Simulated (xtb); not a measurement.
xtb input (GFN1-xTB):

```bash
xtb mol.xyz --gfn 1 --sp --chrg 0 --uhf 0
```
mol.xyz:
```
2

Sr    -0.00000000    -0.00000000    -0.33687817
O      0.00000000     0.00000000     1.60017132
```

End of the output:

```
         :::::::::::::::::::::::::::::::::::::::::::::::::::::
         ::                     SUMMARY                     ::
         :::::::::::::::::::::::::::::::::::::::::::::::::::::
         :: total energy              -5.208194135260 Eh    ::
         :: gradient norm              0.028033080019 Eh/a0 ::
         :: HOMO-LUMO gap              2.293192108795 eV    ::
         ::.................................................::
         :: SCC energy                -5.225615873567 Eh    ::
         :: -> electrostatic           0.133099655068 Eh    ::
         :: repulsion energy           0.017689250735 Eh    ::
         :: dispersion energy         -0.000267512428 Eh    ::
         :: halogen bond corr.         0.000000000000 Eh    ::
         :: add. restraining           0.000000000000 Eh    ::
         :: total charge               0.000000000000 e     ::
         :::::::::::::::::::::::::::::::::::::::::::::::::::::

           -------------------------------------------------
          |                Property Printout                |
           -------------------------------------------------

    * Orbital Energies and Occupations

         #    Occupation            Energy/Eh            Energy/eV
      -------------------------------------------------------------
         1        2.0000           -0.5697843             -15.5046
         2        2.0000           -0.3594994              -9.7825
         3        2.0000           -0.3594994              -9.7825
         4        2.0000           -0.3514454              -9.5633 (HOMO)
         5                         -0.2671721              -7.2701 (LUMO)
         6                         -0.1934770              -5.2648
         7                         -0.1934770              -5.2648
         8                         -0.1819183              -4.9502
         9                         -0.1194119              -3.2494
Note: The following floating-point exceptions are signalling: IEEE_DENORMAL
normal termination of xtb
        10                         -0.1194119              -3.2494
        11                         -0.0432670              -1.1774
        12                         -0.0432670              -1.1774
        13                          0.1297889               3.5317
      -------------------------------------------------------------
                  HL-Gap            0.0842733 Eh            2.2932 eV
             Fermi-level           -0.3093088 Eh           -8.4167 eV

  Mulliken/CM5 charges         n(s)   n(p)   n(d)
     1Sr    0.75910  1.11556   0.426  0.153  0.662
     2O    -0.75910 -1.11556   1.762  4.997  0.000

Wiberg/Mayer (AO) data.
largest (>0.10) Wiberg bond orders for each atom

 ---------------------------------------------------------------------------
     #   Z sym  total        # sym  WBO       # sym  WBO       # sym  WBO
 ---------------------------------------------------------------------------
     1  38 Sr   2.063 --     2 O    2.063
     2   8 O    2.063 --     1 Sr   2.063
 ---------------------------------------------------------------------------

Topologies differ in total number of bonds
Writing topology from bond orders to xtbtopo.mol

 dipole moment from electron density (au)
     X       Y       Z
  -0.0000  -0.0000  -4.5512  total (Debye):   11.568

           -------------------------------------------------
          | TOTAL ENERGY               -5.208194135260 Eh   |
          | GRADIENT NORM               0.028033080019 Eh/α |
          | HOMO-LUMO GAP               2.293192108795 eV   |
           -------------------------------------------------

------------------------------------------------------------------------
------------------------------------------------------------------------
 total:
 SCF:
```
